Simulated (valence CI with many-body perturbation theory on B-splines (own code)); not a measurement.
Hyperfine factors and g values of Ds XXXVII

Calculated by valence CI with perturbative core correlation (CI+MBPT): six valence electrons over a frozen Dirac-Fock core [Xe] 4f14, radial functions for each j: 7 s, 7 p, 8 d, 6 f, 4 g, 1 h, with the one-electron correlation potential Σ1, the two-electron term Σ2, the three-electron term Σ3, Breit, model QED; selected CI, second order for the rest, scaled by the run's own slope (own B-spline code, finite nucleus).

The last digits are not significant, and no measured levels were compared; by estimate large intervals hold to a few tenths of a per cent, small ones and those within an open d or f shell to about a per cent. Not all symmetries were solved, so the list stops early. Among the levels kept, up to 450 cm⁻¹ of a level comes from second order outside the variational space, and about a tenth of that is noise between levels of different J, which matters for small intervals. Only levels of the ground parity were solved; by the run's estimate the other parity begins above the list, which can be wrong where configurations are misplaced.

A/g_I is the dipole constant over the nuclear g factor μ/I (μ in nuclear magnetons, uniformly magnetised nucleus), B/Q the quadrupole constant per barn. Both hold the static response of the core; the bare values leave it out. Large factors of s and p1/2 electrons are usually good to 5 to 10 %; those of open d and f shells near neutrality can be off by tens of per cent, and small factors of p3/2, d and f electrons come from cancelling terms and can be off by a factor of two or in sign, in half-filled shells by more. B is blank for J = 1/2, where it vanishes, and for nearly pure S terms. Energies count from the lowest level. Levels with J = 0 are left out.

Levels are named by their leading jj configuration (3d3/2^4 stands for four electrons in 3d with j = 3/2), which in mixed levels can hold well under half, so a name can repeat and another be missing.

| Level | E (eV) | g | A/g_I (MHz) | A/g_I bare | B/Q (MHz/b) | B/Q bare |
| --- | --- | --- | --- | --- | --- | --- |
| (5d3/2^4 5d5/2^2) J=4 | 0.000 | 1.226 | 8180 | 11600 | 23200 | 20700 |
| (5d3/2^4 5d5/2^2) J=2 | 2.267 | 1.240 | 7790 | 11500 | -14900 | -13200 |
| (5d3/2^3 5d5/2^3) J=3 | 32.120 | 1.328 | 2320 | 6520 | -2540 | -2670 |
| (5d3/2^3 5d5/2^3) J=4 | 32.476 | 1.191 | 9170 | 12000 | 24700 | 23000 |
| (5d3/2^3 5d5/2^3) J=1 | 33.594 | 1.231 | 8960 | 12800 | -7540 | -6400 |
| (5d3/2^3 5d5/2^3) J=5 | 35.153 | 1.134 | 12700 | 15100 | 14600 | 13600 |

Run time: the run behind this took 43 min of wall time on one thread of Intel Xeon at 2.3 GHz. The host was shared, so the time is rough.
